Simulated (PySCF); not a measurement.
The multiplicity was assumed; other spin states weren't computed.

Cartesian coordinates (Å):
```xyz
18

Mn     0.0002    -0.0003     0.0385
O      0.0090    -0.0164     1.6419
N      2.0541     0.0010    -0.1247
H      2.4278    -0.5343     0.6713
H      2.4709    -0.3986    -0.9768
H      2.4858     0.9282    -0.0240
N      0.0003     2.0558    -0.0999
H      0.4419     2.4805    -0.9269
H     -0.9300     2.4889    -0.0424
H      0.4973     2.4197     0.7251
N     -2.0553     0.0013    -0.1020
H     -2.4815     0.4155    -0.9423
H     -2.4858    -0.9277    -0.0124
H     -2.4204     0.5225     0.7073
N     -0.0016    -2.0534    -0.1410
H     -0.4534    -2.4615    -0.9708
H      0.9293    -2.4874    -0.1037
H     -0.4885    -2.4337     0.6826
```
Charge +2, spin multiplicity 4.

Question: What is the computed charge on the central atom (meta-Löwdin), total energy, charge on the central atom (Mulliken), highest occupied spin orbital and spin population on the central atom (Mulliken) (TPSSh-D3(BJ)/def2-TZVP // r2SCAN-D4/def2-SVP (PySCF 2.14.0))?

Answer: 
The charge on the central atom (meta-Löwdin) comes out as 1.27 e and the total energy is -1452.1347 Ha. The charge on the central atom (Mulliken) is 0.60 e. The highest occupied spin orbital is -14.86 eV and the spin population on the central atom (Mulliken) is 2.52.
